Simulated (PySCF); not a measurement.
# Finite-field polarisability of S⁻ (sulfur, charge -1)

[Ne] 3s2 3p5, 2P determinant. Computed with PySCF 2.14 in aug-cc-pVDZ-DK (5s4p2d, 27 functions), with scalar relativity by spin-free X2C-1e. Frozen: [Ne]. Energy changes in a uniform field (μhartree):

```tsv
axis	F (au)	HF	MP2	CCSD	CCSD(T)
x	0.0028	-99.331	-102.739	-103.923	-104.706
x	0.0056	-397.464	-411.131	-415.887	-419.021
y	0.0023	-96.114	-102.781	-104.437	-106.372
y	0.0046	-384.649	-411.314	-417.968	-425.708
```

By symmetry the remaining axis equals y.

Question: Derive α along x at CCSD(T) from the two fields.

Answer: With ΔE = −αF²/2 − γF⁴/24, α = −(16 ΔE(F) − ΔE(2F))/(6F²) = 26.71 bohr³.

Question: And the mean polarisability at each level?

Answer: The components xx, yy, zz at CCSD(T) are 26.71, 40.21, 40.21, the third axis being equal by symmetry to one of the two computed. Means: HF 32.67, MP2 34.64, CCSD 35.15, CCSD(T) 35.71 bohr³.

The polarisability of an anion needs two sets of diffuse s and p functions; this basis lacks them, so these values show the method and not the converged property.

A double-zeta set is small for polarisabilities.
